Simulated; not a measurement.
Computed with an electronic-structure code on PBE0-D4/def2-TZVP structures; ΔE is electronic, products minus reactants. CCSD(T)/CBS adds triple-zeta CCSD(T) − MP2 to the extrapolated MP2 energy (def2 sets, frozen cores). This one scheme is used for every species, atoms too. DFT in def2-TZVPP. No spin–orbit coupling; open shells (•) take unrestricted orbitals. Spin–orbit coupling would lower the free atoms: a little for Cl. Each species was taken in one conformer, which may not be the lowest.

`C[Si](O)(Cl)Cl` → Cl• + `C[Si](O)Cl`•  (homolysis of the Cl–Si bond)

`C[Si](O)(Cl)Cl`:

Z-matrix (Å, degrees):
```
C
Si 1 1.837
H 1 1.092 2 109.9
H 1 1.091 2 110.5 3 -120.1
H 1 1.092 2 109.9 3 119.8
O 2 1.626 1 108.7 3 -59.9
Cl 2 2.051 1 110.9 3 61.1
Cl 2 2.051 1 110.9 3 179.1
H 6 0.959 2 118.7 1 180.0
```

`C[Si](O)Cl`•:

```xyz
8

C     0.824   -0.748    0.374
Si   -0.843   -0.010    0.002
O    -0.708    1.607    0.275
Cl   -1.320   -0.344   -1.992
H     0.819   -1.822    0.185
H     1.576   -0.277   -0.265
H     1.087   -0.572    1.419
H    -1.436    2.167    0.001
```

| level | ΔE (kcal/mol) |
| --- | --- |
| BLYP-D4 | 110.1 |
| PBE0-D4 | 115.1 |

(1) What does CCSD(T)/CBS give? (Estimate.)

Largest T1 diagnostic among the species: 0.013.

Results:

(1) The program gave: +118.4 kcal/mol. The listed levels differ from it by -8.3, -3.3 kcal/mol.

Leaving LDA and LC-ωPBE aside and taking each functional with its dispersion term where it has one, the values, not all of them listed here, spread over 9.6 kcal/mol, from BLYP-D4 to ωB97M-V. LDA lies +16.2 kcal/mol from PBE without D4, its usual overbinding. From BLYP to BHLYP (50 % exact exchange), in def2-TZVPP and without D4, ΔE moves by +3.5 kcal/mol.

CCSD(T)/CBS has its own doubt, a few kJ/mol and more with outer-core shells, so smaller differences from it don't rank the levels.

Wall-clock times of runs on species here (8 to 9 atoms): BLYP-D4/def2-TZVPP single point (2 runs), 2.2 to 3.9 s each; PBE0-D4/def2-TZVPP single point (2 runs), 3.4 to 7 s each; PBE0-D4/def2-TZVP relaxation (2 runs), 28 to 44 s each; PBE0-D4/def2-TZVP vibrational analysis (2 runs), 2.1 to 3.5 min each. They ran on 2 to 4 threads of Arm Neoverse V1 (where recorded). Some hosts were shared, so the times are rough. The program was a development build.
